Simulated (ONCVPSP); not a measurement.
## Pseudopotential generation for vanadium (V): ONCV, PBEsol, scalar-relativistic.

| Property | Result |
| --- | --- |
| Element | vanadium (V) |
| Generator | ONCVPSP 4.0.1 |
| Type | optimised norm-conserving Vanderbilt (ONCV) |
| Functional | PBEsol |
| Relativity | scalar-relativistic |
| Frozen core | [Ar] |
| Valence charge | 5 |
| Reference configuration | 3d3 4s2 |
| Partial waves | 4s: rc 2.05 bohr, ncon 4, nbas 7, qcut 3.6 1/bohr, 1 projector; p scattering state at 0.14 Ha: rc 2.05 bohr, ncon 4, nbas 7, qcut 3.6 1/bohr, 3 projectors, debl 0.7 Ha; 3d: rc 1.80 bohr, ncon 4, nbas 8, qcut 9.7 1/bohr, 2 projectors, debl 2.2 Ha |
| Local potential | polynomial inside 1.50 bohr (lpopt 5, dvloc0 -1 Ha) |
| Core correction | Teter function, fcfact 2, rcfact 1.25 |

Does the generator finish with these settings?

No. ONCVPSP 4.0.1 stopped with "optimize: ERROR ps0norm > uunorm, code will stop": the continuity conditions at rc already need more norm inside rc than the all-electron wave has, so norm conservation cannot be met. It happened in the s channel.

The ONCVPSP run behind this lasted 0.23 s of wall time on one thread (processor not recorded).
